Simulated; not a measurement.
Reaction (formal exchange of groups at a B–C bond): `FCBCl` + `FC[Se][SiH3]` → `[SiH3][Se]BCl` + `FCCF`

Calculated with an electronic-structure code (gas phase, PBE0-D4/def2-TZVP geometries, no zero-point term in ΔE). CBS: MP2 limit from def2 TZ/QZ plus the TZ coupled-cluster correction, frozen cores. Functionals use def2-TZVPP. For Se outer-core shells are correlated without core-valence functions, which leaves a few kJ/mol of doubt a bond. Scalar relativity is left out up to krypton. One conformer a species, not always the lowest.

```
             level  ΔE (kJ/mol)
            PBE-D4        -92.6
           PBE0-D4        -97.4
SCS-MP2/def2-TZVPP       -101.7
    MP2/def2-QZVPP       -104.8
```

Task: What does CCSD(T)/CBS give? (An estimate is asked.)

Result: The calculation gave: -100.8 kJ/mol. The listed levels differ from it by 8.2, 3.4, -0.9, -4.0 kJ/mol.

Largest T1 diagnostic among the species: 0.012.

From PBE to PBE0 (25 % exact exchange), in def2-TZVPP and without D4, ΔE moves by −4.8 kJ/mol.

CCSD(T)/CBS has its own doubt, a few kJ/mol and more with outer-core shells, so smaller differences from it don't rank the levels.

Wall times of runs on species here (7 to 9 atoms): PBE-D4/def2-TZVPP single point (4 runs), 0.9 to 2.3 s each; CCSD(T)/def2-TZVPP single point (4 runs), 22 to 84 s each. They ran on 2 to 4 threads of various AMD EPYC and Arm Neoverse processors. The hosts were shared with other jobs. The program was a development build.
